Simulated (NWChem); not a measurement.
```tsv
	SMILES	formula	geometry optimised at
A	O=C=N[Si](F)(Cl)Cl	CCl2FNOSi	PBE0/def2-SVP
B	B(C)[SeH]	CH5BSe	PBE-D3(BJ)/def2-SVP
C	CNB(N)O	CH7BN2O	PBE-D3(BJ)/def2-SVP
D	C[SiH2]N=C=O	C2H5NOSi	PBE-D3(BJ)/def2-SVP
```

Rank by dipole moment, lowest first, as NWChem gives it at BHandHLYP/6-31G*. Flexible species stand in one conformer each, which need not be the lowest.

A (0.32 D), B (0.81 D), C (1.69 D), D (2.84 D)
